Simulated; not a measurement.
Computed with an electronic-structure code.

A structure relaxed at PBE0-D4/def2-TZVP, charge 0, multiplicity 1:

Cartesian coordinates in Å:
```
C -0.7598 -0.4134 0.8520
C 0.4721 0.0416 0.1481
C 0.4820 0.4436 -1.1111
Br 2.0382 1.0184 -2.0004
H -0.9549 0.2067 1.7321
H -0.6458 -1.4420 1.2073
H -1.6355 -0.3708 0.2023
H 1.4018 0.0376 0.7101
H -0.3983 0.4783 -1.7403
```

Q: Give its formula and SMILES.

A: C3H5Br, `C/C=C/Br`.

Q: Point group (tolerance 0.08 Å, 0.16 Å for H)?

A: Cs.

Q: Summarise the bond lengths by kind.

A: 2 × C–C 1.322 to 1.490 Å; 5 × C–H 1.083 to 1.094 Å; 1 × Br–C 1.882 Å.

Wall time of a run on this molecule (9 atoms): PBE0-D4/def2-TZVP relaxation, 7 s. It ran on one NVIDIA H100 GPU, with 2 threads of AMD EPYC 7R13. The host and GPU were shared, and the program was a development build.
